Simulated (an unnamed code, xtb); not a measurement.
One start relaxed at several levels (xtb for GFN2-xTB, else the unnamed code in def2-TZVP; correlated levels with the program's default frozen cores; the unnamed code runs restricted): C2H5O2 (charge +1), drawn as C[C+](O)O.

```xyz
9

O      0.9246     1.2291    -0.5834
C      0.1529    -0.7426     0.7133
O     -1.2631     0.3994    -0.9826
C     -0.0687     0.3230    -0.3122
H      1.4489     0.8197    -1.3180
H      0.3653    -0.2730     1.6961
H     -0.7496    -1.3829     0.8044
H      1.0159    -1.3727     0.4135
H     -1.8262     1.0001    -0.4310
```
Charge +1, spin multiplicity 1.

MP2 started from a stationary point reached with PBE-D3(BJ)/def2-TZVP. Bonds are judged by distance (1.2 times the sum of covalent radii, 1.32 for bridging hydrogen, 1.5 where pieces are held stiffly; atoms across a flat four-ring of two O, N, S or halogen bridges, and doubly bridged s-block atoms, are not joined).

| level | first stationary point | lowering from it (kcal/mol) | final structure | point group | C–C bonds (Å) | C–O bonds (Å) | C–H bonds (Å) | lowest mode (cm⁻¹) | rough cost (core-s, shared machine) |
|---|---|---|---|---|---|---|---|---|---|
| GFN2-xTB | minimum | 0.0 | same bonds | C1 | 1.466 | 1.273 to 1.274 | 1.088 to 1.095 | 40 | - |
| PBE-D3(BJ) | minimum | 0.0 | same bonds | Cs | 1.468 | 1.294 | 1.096 to 1.106 | 53 | 100 |
| MP2 | minimum | 0.0 | same bonds | Cs | 1.468 | 1.281 | 1.087 to 1.096 | 65 | 400 (from a pre-relaxed start) |

GFN2-xTB: Another start of this set ends 1.86 kcal/mol lower at this level (same bonds; that end against this one: another conformation, H–O–C–O torsions 0/180° against 1°; C1).
PBE-D3(BJ): Another start of this set ends 4.22 kcal/mol lower at this level (same bonds; that end against this one: another conformation, H–O–C–O torsions 1/180° against 1°; C1).
MP2: Another start of this set ends 4.52 kcal/mol lower at this level (same bonds; that end against this one: another conformation, H–O–C–O torsions 0/180° against 1°; C1).
